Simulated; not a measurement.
Reactions of CH8B2N2 (`CBNBN`).

Program: an electronic-structure code. Geometries: PBE0-D4/def2-TZVP. ΔE: electronic, gas phase. CCSD(T)/CBS adds triple-zeta CCSD(T) − MP2 to the extrapolated MP2 energy (def2 sets, frozen cores). This one scheme is used for every species. For Ge, Se outer-core shells are correlated without core-valence functions, which leaves a few kJ/mol of doubt a bond. Scalar relativity is left out up to krypton. One conformer a species, not always the lowest. Close contacts that the SMILES don't draw, and that count in the energies: H···Al 1.95 Å in `CB[NH][AlH2]`; S···B 2.17 Å in `CBC(F)S`.

```json
{"reaction": "`CBNBN` + `CS[SiH3]` → `CB[SiH2]SC` + `NBN`", "CCSD(T)/CBS(def2) (kJ/mol)": "142"}
{"reaction": "`CBNBN` + `OC[SiH2][SeH]` → `NB[SiH2][SeH]` + `CBNCO`", "CCSD(T)/CBS(def2) (kJ/mol)": "?"}
{"reaction": "`CBNBN` + `[NH2][AlH2]` → `CB[NH][AlH2]` + `NBN`", "CCSD(T)/CBS(def2) (kJ/mol)": "9"}
{"reaction": "`CBNBN` + `C1=CC1` → `NBC1C=C1` + `CBN`", "CCSD(T)/CBS(def2) (kJ/mol)": "68"}
{"reaction": "`CBNBN` + `[AlH2][SeH]` → `NB[SeH]` + `CB[NH][AlH2]`", "CCSD(T)/CBS(def2) (kJ/mol)": "65"}
{"reaction": "`CBNBN` + `[SiH3][SiH2]Cl` → `NB[SiH2]Cl` + `CBN[SiH3]`", "CCSD(T)/CBS(def2) (kJ/mol)": "52"}
{"reaction": "`CBNBN` + `O=CC(F)S` → `CBC(F)S` + `NBNC=O`", "CCSD(T)/CBS(def2) (kJ/mol)": "?"}
{"reaction": "`CBNBN` + `[SiH3][SeH]` → `NB[SiH2][SeH]` + `CBN`", "CCSD(T)/CBS(def2) (kJ/mol)": "87"}
{"reaction": "`CBNBN` + `[SH][GeH3]` → `CB[S][GeH3]` + `NBN`", "CCSD(T)/CBS(def2) (kJ/mol)": "?"}
{"reaction": "`CBNBN` + `CNC` → `CBN(C)C` + `NBN`", "CCSD(T)/CBS(def2) (kJ/mol)": "-26"}
```

Q: Fill in the missing values. (An estimate is asked.)

A: the program gave: `CBNBN` + `OC[SiH2][SeH]` → `NB[SiH2][SeH]` + `CBNCO`: +106.8 kJ/mol; `CBNBN` + `O=CC(F)S` → `CBC(F)S` + `NBNC=O`: +67.6 kJ/mol; `CBNBN` + `[SH][GeH3]` → `CB[S][GeH3]` + `NBN`: +29.9 kJ/mol.

Largest T1 diagnostic: 0.015, for `NBNC=O`.

Wall-clock times of runs on species here (5 to 15 atoms): PBE0-D4/def2-TZVP relaxation (25 runs), 1.4 to 87 s each on 2 to 4 threads, plus one NVIDIA H100 GPU for one of the runs; PBE0-D4/def2-TZVP vibrational analysis (21 runs), 9.5 s to 4.6 min each on 2 to 4 threads, plus one NVIDIA H100 GPU for one of the runs. They ran on various AMD EPYC, Arm Neoverse and Intel Xeon processors (where recorded). Some hosts and some GPUs were shared, so the times are rough. The program was a development build.
